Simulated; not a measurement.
Reactions of `CC1=C[SiH2][SiH2]1`.

Gas-phase electronic energies from the program, PBE0-D4/def2-TZVP geometries. CBS: MP2 limit from def2 TZ/QZ plus the TZ coupled-cluster correction, frozen cores. This one scheme is used for every species, atoms too. Functionals use def2-TZVPP. No spin–orbit coupling; open shells (•) take unrestricted orbitals. Spin–orbit coupling would lower the free atoms: a little for C, Si. Each species was taken in one conformer, which may not be the lowest.

```json
{"reaction": "`CC1=C[SiH2][SiH2]1` → `C#C[SiH2][SiH2]C`", "CCSD/CBS(def2) (kcal/mol)": "8.3", "ωB97X-V (kcal/mol)": "12.1", "ωB97M-V (kcal/mol)": "10.7", "HF/CBS(def2) (kcal/mol)": "4.7"}
{"reaction": "`CC1=C[SiH2][SiH2]1` + H–F → `FC1=C[SiH2][SiH2]1` + CH₄", "CCSD/CBS(def2) (kcal/mol)": "8.1", "ωB97X-V (kcal/mol)": "4.2", "ωB97M-V (kcal/mol)": "4.7", "HF/CBS(def2) (kcal/mol)": "3.6"}
{"reaction": "`CC1=C[SiH2][SiH2]1` → 3 C• + 8 H• + 2 Si•", "CCSD/CBS(def2) (kcal/mol)": "1131.4", "ωB97X-V (kcal/mol)": "1153.2", "ωB97M-V (kcal/mol)": "1149.8", "HF/CBS(def2) (kcal/mol)": "864.8"}
{"reaction": "`CC1=C[SiH2][SiH2]1` → `C#C[SiH2]C[SiH3]`", "CCSD/CBS(def2) (kcal/mol)": "6.6", "ωB97X-V (kcal/mol)": "11.3", "ωB97M-V (kcal/mol)": "8.5", "HF/CBS(def2) (kcal/mol)": "1.7"}
{"reaction": "`CC1=C[SiH2][SiH2]1` → `C#CC([SiH3])[SiH3]`", "CCSD/CBS(def2) (kcal/mol)": "21.7", "ωB97X-V (kcal/mol)": "25.0", "ωB97M-V (kcal/mol)": "22.8", "HF/CBS(def2) (kcal/mol)": "17.3"}
{"reaction": "`CC1=C[SiH2][SiH2]1` → `C[SiH2]C1=C[SiH2]1`", "CCSD/CBS(def2) (kcal/mol)": "11.7", "ωB97X-V (kcal/mol)": "12.8", "ωB97M-V (kcal/mol)": "10.8", "HF/CBS(def2) (kcal/mol)": "10.5"}
{"reaction": "`CC1=C[SiH2][SiH2]1` → `C=C=C([SiH3])[SiH3]`", "CCSD/CBS(def2) (kcal/mol)": "16.1", "ωB97X-V (kcal/mol)": "17.5", "ωB97M-V (kcal/mol)": "15.3", "HF/CBS(def2) (kcal/mol)": "9.4"}
{"reaction": "`CC1=C[SiH2][SiH2]1` → `C=C=C[SiH2][SiH3]`", "CCSD/CBS(def2) (kcal/mol)": "20.2", "ωB97X-V (kcal/mol)": "21.1", "ωB97M-V (kcal/mol)": "20.1", "HF/CBS(def2) (kcal/mol)": "15.1"}
{"reaction": "`CC1=C[SiH2][SiH2]1` → `C=C1C[SiH]1[SiH3]`", "CCSD/CBS(def2) (kcal/mol)": "27.4", "ωB97X-V (kcal/mol)": "27.0", "ωB97M-V (kcal/mol)": "26.8", "HF/CBS(def2) (kcal/mol)": "29.1"}
```

Q: Give the CCSD(T)/CBS values in the same order. (Best estimate.)

A: The calculation gave: 8.9, 8.2, 1147.1, 7.5, 22.4, 12.0, 16.5, 20.7, 27.1 kcal/mol.

Largest T1 diagnostic: 0.014, for `FC1=C[SiH2][SiH2]1`.

Wall times of runs on species here (2 to 13 atoms): B97M-V/def2-TZVPP single point (4 runs), 0.45 to 11 s each; PBE0-D4/def2-TZVPP single point (11 runs), 0.15 to 4.3 s each; wB97X-V/def2-TZVPP single point (11 runs), 0.4 to 11 s each; PBE0-D4/def2-TZVP relaxation (11 runs), 0.76 to 72 s each; PBE0-D4/def2-TZVP vibrational analysis (4 runs), 1.2 s to 3.4 min each; CCSD(T)/def2-TZVPP single point (11 runs), 0.25 s to 3.7 min each. They ran on 2 to 4 threads of various AMD EPYC and Arm Neoverse processors (where recorded). Some hosts were shared, and the program was a development build.
